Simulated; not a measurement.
Reactions of C2H6BNS (`BN=CSC`).

Program: an electronic-structure code. Geometries: PBE0-D4/def2-TZVP. ΔE: electronic, gas phase. CBS: MP2 limit from def2 TZ/QZ plus the TZ coupled-cluster correction, frozen cores. Functionals use def2-TZVPP. B3LYP here is the variant with VWN-RPA as its local correlation; programs differ in this. For Ga outer-core shells are correlated without core-valence functions, which leaves a few kJ/mol of doubt a bond. Scalar relativity is left out up to krypton. Each species was taken in one conformer, which may not be the lowest.

| reaction | CCSD(T)/CBS(def2) (kJ/mol) |
| --- | --- |
| `BN=CSC` + `C[SiH](F)P` → `BP[SiH](C)F` + `CSC=N` | 70 |
| `BN=CSC` + CH₃NH₂ → `BNC` + `CSC=N` | -41 |
| `BN=CSC` + `N=C([SiH3])S` → `BSC(=N)[SiH3]` + `CSC=N` | 18 |
| `BN=CSC` + `[SiH3][GaH][SH]` → `B[S][GaH][SiH3]` + `CSC=N` | 32 |
| `BN=CSC` + `OBCCl` → `BC(Cl)BO` + `CSC=N` | ? |

Question: Fill in the missing values. (Estimate.)

Answer: the program gave: `BN=CSC` + `OBCCl` → `BC(Cl)BO` + `CSC=N`: +100.0 kJ/mol.

Largest T1 diagnostic: 0.015, for `BSC(=N)[SiH3]`.

Wall times of runs on species here: PBE0-D4/def2-TZVP vibrational analysis (9 runs), 25 s to 2.9 min each. They ran on 2 to 4 threads of various AMD EPYC, Arm Neoverse and Intel Xeon processors (where recorded), plus one NVIDIA H100 GPU for one of the runs. Some shared hosts and GPUs; development build.
